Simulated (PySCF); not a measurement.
Computed data (PySCF 2.14.0 with density-fitted response routines): GFN2-xTB structure, shieldings: GIAO PBE0/pcSseg-1. A single conformation, no solvent model, fast rotation and ring inversion assumed for equivalent nuclei, relativity neglected.

Shifts are taken against calculated references (same method and geometry level): ¹H (31.72 ppm) and ¹³C (186.93 ppm) against TMS. Shifts are as computed. Against solution values, carbons near 30 ppm lie about +3 ppm off and those near 130 ppm about +5 ppm; carbons on Cl a further +6 ppm. Of 1211 compounds with measured shifts, 218 miss one by over three times the rms of a fit or turn the order of signals round; such compounds aren't used in these exercises. Carbons bonded to Cl come out too deshielded. OH and NH positions are gas-phase values without hydrogen bonding to other molecules.

(1) Order these molecules by the shift of their most deshielded carbon-bound hydrogen, lowest δ first.
A. C#CC#C
B. CC(C)=CC(F)(F)C(F)(F)F
C. C=C1O[SiH2]C=C[Si@@H]1O
D. C/N=C\[SiH2]O[SiH3]

(2) Order these molecules by the shift of their most shielded carbon-bound hydrogen, lowest δ first.
A. C#CC#C
B. C#CC#Cc1ccc(C)cc1F
C. C=C1O[SiH2]C=C[Si@@H]1O
D. C/N=C\[SiH2]O[SiH3]
E. CC(C)(C)c1ccco1
F. O=C(F)c1ccc(Cl)cc1

(3) How many ¹³C and ¹H signals does each give (equivalence by symmetry and fast rotation, but not about amide C–N or C=N bonds)? `C#CC#C`, `O=C(F)c1ccc(Cl)cc1`, `CC(C)(C)c1ccco1`, `CC(C)=CC(F)(F)C(F)(F)F`, `C#CC#Cc1ccc(C)cc1F`, `C=C1O[SiH2]C=C[Si@@H]1O`, `C/N=C\[SiH2]O[SiH3]`

Results:

(1) A (1.03 ppm, hydrogen on a terminal alkyne carbon), B (5.66 ppm, hydrogen on an alkene CH), C (7.54 ppm, hydrogen on an alkene CH), D (8.56 ppm, hydrogen on a C=N carbon).

(2) A (1.03 ppm, hydrogen on a terminal alkyne carbon), E (1.34 ppm, hydrogen on a methyl carbon), B (2.00 ppm, hydrogen on a terminal alkyne carbon), D (3.81 ppm, hydrogen on a methyl carbon bonded to N), C (5.12 ppm, hydrogen on a β carbon of an enol-ether or enamine type C=C), F (7.77 ppm, hydrogen on an aromatic CH).

(3) C#CC#C: 2 C, 1 H; O=C(F)c1ccc(Cl)cc1: 5 C, 2 H; CC(C)(C)c1ccco1: 6 C, 4 H; CC(C)=CC(F)(F)C(F)(F)F: 6 C, 3 H; C#CC#Cc1ccc(C)cc1F: 11 C, 5 H; C=C1O[SiH2]C=C[Si@@H]1O: 4 C, 8 H; C/N=C\[SiH2]O[SiH3]: 2 C, 4 H.

Time and hardware: 7 timed runs behind this (PBE0/pcSseg-1 NMR shielding; inputs of 6 to 21 atoms) took 2.5 to 46 s of wall time each (median 34 s), on one thread of Arm Neoverse V1 or Intel Xeon 6975P-C (where recorded). Some hosts were shared with other jobs.
